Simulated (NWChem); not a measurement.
```tsv
	SMILES	formula	geometry optimised at
A	CO[Si](O)(F)F	CH4F2O2Si	PBE-D3(BJ)/def2-SVP
B	[NH2][SnH2][Br]	SnNH4Br	PBE0/def2-SVP
C	[SH][Cr](=[O])(=[O])[F]	CrHSO2F	PBE0/def2-SVP
D	C(=O)=NB(O)C	C2H4BNO2	PBE0/def2-SVP
```

### Question
Rank by dipole moment, lowest first, as NWChem gives it at M06-2X/def2-SVP; def2 core potentials past Kr. Flexible species stand in one conformer each, which need not be the lowest.

### Answer
B (1.83 D), C (2.18 D), A (2.50 D), D (3.70 D)
